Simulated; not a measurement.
Charge is removed step by step from the 3p (averaged over the sub-levels emptied) level of the berkelium ion Bk3+, starting from [Rn] 5f8. Calculated with a radial shooting solver on a logarithmic mesh with Libxc functionals: Dirac Kohn-Sham, BLYP, spin-unpolarised, spherical densities, finite nucleus; open shells are shared between the two j in proportion to 2j + 1; Fermi nuclear charge, rms radius 5.82 fm (estimated from 0.836 A^(1/3) + 0.57 fm).

removed (e) = 0: E - E(0) (eV) 0.000; eigenvalue (eV) -5313.2; E minus straight line (eV) 0.000
removed (e) = 0.125: E - E(0) (eV) 664.88; eigenvalue (eV) -5325.0; E minus straight line (eV) -5.208
removed (e) = 0.25: E - E(0) (eV) 1331.2; eigenvalue (eV) -5336.8; E minus straight line (eV) -8.939
removed (e) = 0.375: E - E(0) (eV) 1999.1; eigenvalue (eV) -5348.7; E minus straight line (eV) -11.188
removed (e) = 0.5: E - E(0) (eV) 2668.4; eigenvalue (eV) -5360.6; E minus straight line (eV) -11.947
removed (e) = 0.625: E - E(0) (eV) 3339.2; eigenvalue (eV) -5372.6; E minus straight line (eV) -11.213
removed (e) = 0.75: E - E(0) (eV) 4011.6; eigenvalue (eV) -5384.6; E minus straight line (eV) -8.981
removed (e) = 0.875: E - E(0) (eV) 4685.4; eigenvalue (eV) -5396.6; E minus straight line (eV) -5.245
removed (e) = 1: E - E(0) (eV) 5360.7; eigenvalue (eV) -5408.7; E minus straight line (eV) 0.000

Removing the whole electron costs 5360.7 eV by Delta-SCF, against 5313.2 eV from minus the eigenvalue at the starting occupation. Slater's transition state (half an electron removed) gives 5360.6 eV. Integrating minus the eigenvalue over the occupation (Janak's theorem) gives 5360.7 eV. The mean slope of the eigenvalue, de/dn, is 95.6 eV per electron.

Timing: 9 timed runs behind this took 0.29 to 0.35 s of wall time each (median 0.3 s), on one thread of Intel Xeon Platinum 8259CL. The hosts were shared with other jobs, which can slow a run.
